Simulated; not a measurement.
Values are calculated unless marked as measured or tabulated.
All-electron atom: Bk II in [Rn] 5f8 7s2 (not the ground configuration). Level of theory: Dirac Kohn-Sham, BLYP, spin-unpolarised, spherical densities, finite nucleus; open shells fill j = l - 1/2 first; Fermi nuclear charge, rms radius 5.82 fm (estimated from 0.836 A^(1/3) + 0.57 fm) (a radial shooting solver on a logarithmic mesh with Libxc functionals).

Unscreened Slater integrals over Kohn-Sham orbitals (hartree). Large and small components are both included.

integral            value
F0(7s1/2,7s1/2)   0.26189
F0(7s1/2,5f7/2)   0.32999
G3(7s1/2,5f7/2)  0.020362
F0(7s1/2,5f5/2)   0.33092
G3(7s1/2,5f5/2)  0.019042
F0(7s1/2,6p3/2)   0.31778
G1(7s1/2,6p3/2)  0.040431
F0(5f7/2,5f7/2)   0.75991
F2(5f7/2,5f7/2)   0.37301
F4(5f7/2,5f7/2)   0.24213
F6(5f7/2,5f7/2)   0.17727
F0(5f7/2,5f5/2)   0.77128
F2(5f7/2,5f5/2)   0.37907
F4(5f7/2,5f5/2)   0.24626
G2(5f7/2,5f5/2)   0.37852
G4(5f7/2,5f5/2)   0.24597
G6(5f7/2,5f5/2)   0.18018
F0(5f7/2,6p3/2)   0.59387
F2(5f7/2,6p3/2)   0.25733
G2(5f7/2,6p3/2)   0.16690
G4(5f7/2,6p3/2)   0.12296
F0(5f5/2,5f5/2)   0.78313
F2(5f5/2,5f5/2)   0.38570
F4(5f5/2,5f5/2)   0.25085
F0(5f5/2,6p3/2)   0.59881
F2(5f5/2,6p3/2)   0.25518
G2(5f5/2,6p3/2)   0.15994
G4(5f5/2,6p3/2)   0.11871
F0(6p3/2,6p3/2)   0.52319
F2(6p3/2,6p3/2)   0.28533

The calculation behind this took 0.27 s on one thread (processor not recorded).
